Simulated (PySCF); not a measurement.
**A computed series [M(Cp)]3+**

Computed with PySCF 2.14.0, PBE0, def2-SVP on the ligands, density fitting, scalar-relativistic core potentials, no spin-orbit coupling, vacuum. Each member is relaxed from one template within its symmetry. Distances are means of the shortest metal–ligand contacts, charges and spins Mulliken's; removal energies are rigid, with the ligand's formal charge and no counterpoise, so too large; for an anion taken off a cation in vacuum most of it is the attraction of opposite charges, and multiply charged cations can part far more cheaply with an electron moved from ligand to metal. lcecp potentials hold a fixed number of 4f electrons in the core, out of states, spins and gaps. Ligands: Cp cyclopentadienyl.

```tsv
metal	basis on the metal	point group	M–Cp (Å)	charge on M (e)	removal of one Cp (eV)	strongest infrared band, degenerate modes summed (cm⁻¹)	unstable modes (below −25 cm⁻¹)
Ce	lcecp-2-SVP with ECP46	C5v	2.566	2.11	39.80	3151	0
Pr	lcecp-2-SVP with ECP47	C5v	2.559	1.91	40.15	3150	0
Nd	lcecp-2-SVP with ECP48	C5v	2.543	1.96	40.68	3148	0
Tb	lcecp-2-SVP with ECP53	C5v	2.474	1.85	42.45	3139	0
Hf	def2-SVP with ECP60	C5v	2.382	1.89	43.47	3129	0
```

Task: What does the calculation give for Dy, lcecp-2-SVP with ECP54?

Result: point group: C5v, M–Cp (Å): 2.462, charge on M (e): 1.75, removal of one Cp (eV): 42.65, strongest infrared band, degenerate modes summed (cm⁻¹): 3138, unstable modes (below −25 cm⁻¹): 0.
```xyz
11

Dy    0.0000    0.0000   -0.6168
C     1.2190    0.0000    1.5217
C     0.3767    1.1594    1.5217
C    -0.9862    0.7165    1.5217
C    -0.9862   -0.7165    1.5217
C     0.3767   -1.1594    1.5217
H     2.3236    0.0000    1.5429
H     0.7180    2.2098    1.5429
H    -1.8798    1.3658    1.5429
H    -1.8798   -1.3657    1.5429
H     0.7180   -2.2098    1.5429
```

From Ce to Dy the M–Cp distance shrinks by 0.10 Å, the lanthanide contraction, and the energy to remove one Cp rises by 2.86 eV.

One start shape was tried for each, so a minimum needn't be the lowest isomer. Oxidation states forced by the potential, rare, strongly oxidising or of another configuration in reality: [Pr(Cp)]3+, [Nd(Cp)]3+, [Tb(Cp)]3+, [Dy(Cp)]3+.

Timing: 24 timed runs behind this (inputs of 11 atoms) needed 0.1 s to 2.3 min of wall time each (median 42 s), on 2 threads of various Arm Neoverse and Intel Xeon processors. The hosts were shared with other jobs, which can slow a run.
